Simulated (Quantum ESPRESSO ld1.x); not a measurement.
Fr2+, 85 electrons, occupied as [Hg] 6p5. All-electron calculation, Dirac Kohn-Sham, B86b exchange with PBE correlation, spin-unpolarised, spherical densities, point nucleus; open shells fill j = l - 1/2 first. Program: ld1.x of Quantum ESPRESSO 7.5.

Unscreened Slater integrals over Kohn-Sham orbitals (hartree). Large and small components are both included.

integral            value
F0(6p3/2,6p3/2)   0.40496
F2(6p3/2,6p3/2)   0.22183
F0(6p3/2,6p1/2)   0.42647
G2(6p3/2,6p1/2)   0.22403
F0(6p3/2,6s1/2)   0.44800
G1(6p3/2,6s1/2)   0.26734
F0(6p3/2,5d5/2)   0.49648
F2(6p3/2,5d5/2)   0.15902
G1(6p3/2,5d5/2)  0.050056
G3(6p3/2,5d5/2)  0.046374
F0(6p3/2,5d3/2)   0.49850
F2(6p3/2,5d3/2)   0.15426
G1(6p3/2,5d3/2)  0.044864
G3(6p3/2,5d3/2)  0.042706
F0(6p1/2,6p1/2)   0.45351
F0(6p1/2,6s1/2)   0.48141
G1(6p1/2,6s1/2)   0.32716
F0(6p1/2,5d5/2)   0.54741
G3(6p1/2,5d5/2)  0.070392
F0(6p1/2,5d3/2)   0.55007
G1(6p1/2,5d3/2)  0.074082
F0(6s1/2,6s1/2)   0.51699
F0(6s1/2,5d5/2)   0.60843
G2(6s1/2,5d5/2)   0.11797
F0(6s1/2,5d3/2)   0.61213
G2(6s1/2,5d3/2)   0.10710
F0(5d5/2,5d5/2)   0.85941
F2(5d5/2,5d5/2)   0.45436
F4(5d5/2,5d5/2)   0.30723
F0(5d5/2,5d3/2)   0.87266
F2(5d5/2,5d3/2)   0.46090
G2(5d5/2,5d3/2)   0.45986
G4(5d5/2,5d3/2)   0.31111
F0(5d3/2,5d3/2)   0.88671
F2(5d3/2,5d3/2)   0.46875

Time and hardware: the calculation behind this needed 0.91 s of wall time on one thread (processor not recorded).
